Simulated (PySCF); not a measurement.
## Inner-shell spinors of the heavy atoms in SMILES [H][In-]([H])([H])[CH3], [CH₆In]-

Geometry:
```csv
atom,x (Å),y (Å),z (Å)
In1,0.020,-0.006,-1.058
C2,0.014,-0.019,1.182
H3,-1.013,0.061,1.580
H4,0.595,0.828,1.585
H5,0.456,-0.949,1.579
H6,1.719,-0.015,-1.641
H7,-0.810,1.475,-1.648
H8,-0.842,-1.461,-1.663
```

Total charge -1.

Level of theory for the core levels: PBE0/pcJ-1 (dyall-v2z on In), no solvent, finite nuclei, structure from PBE0-D3(BJ)/def2-SVP (PySCF integrals, density fitting).

Spinor energies are not binding energies: they lack relaxation and carry the functional's self-interaction error, while the splittings of deep shells compare well with spectra.

Task: List the spinor energies −ε of In1 between 25 eV and 9 keV with their spin–orbit splittings (2c X2C, spin–orbit coupling included (SNSO)).

Result: 
```json
{"shell": "2s", "−ε (eV)": "4178.5", "splitting (eV)": ""}
{"shell": "2p1/2", "−ε (eV)": "3893.1", "splitting (eV)": "210.49"}
{"shell": "2p3/2", "−ε (eV)": "3682.7", "splitting (eV)": ""}
{"shell": "3s", "−ε (eV)": "797.8", "splitting (eV)": ""}
{"shell": "3p1/2", "−ε (eV)": "682.4", "splitting (eV)": "38.46"}
{"shell": "3p3/2", "−ε (eV)": "644.0", "splitting (eV)": ""}
{"shell": "3d3/2", "−ε (eV)": "440.5", "splitting (eV)": "7.76"}
{"shell": "3d5/2", "−ε (eV)": "432.8", "splitting (eV)": ""}
{"shell": "4s", "−ε (eV)": "119.59", "splitting (eV)": ""}
{"shell": "4p1/2", "−ε (eV)": "81.39", "splitting (eV)": "6.75"}
{"shell": "4p3/2", "−ε (eV)": "74.64", "splitting (eV)": ""}
```

Task: What binding energies does ΔSCF with one localised hole give?

Result: 
```tsv
atom	line	binding energy (eV)	−ε less binding energy (eV)	partner line (eV)
In1	3d5/2	442.58	-9.83	3d3/2 450.34
```

−ε falls short of the binding energy where the functional's self-interaction lifts the orbital by more than relaxation lowers the ion. The partner line adds the orbital splitting. Absolute values are off by a few eV, shifts between compounds are better.

The PySCF run behind this (8 atoms in its input) took 38 s of wall time on one thread of Intel Xeon Platinum 8259CL, with a peak memory of 0.94 GiB. The host was shared with other jobs.
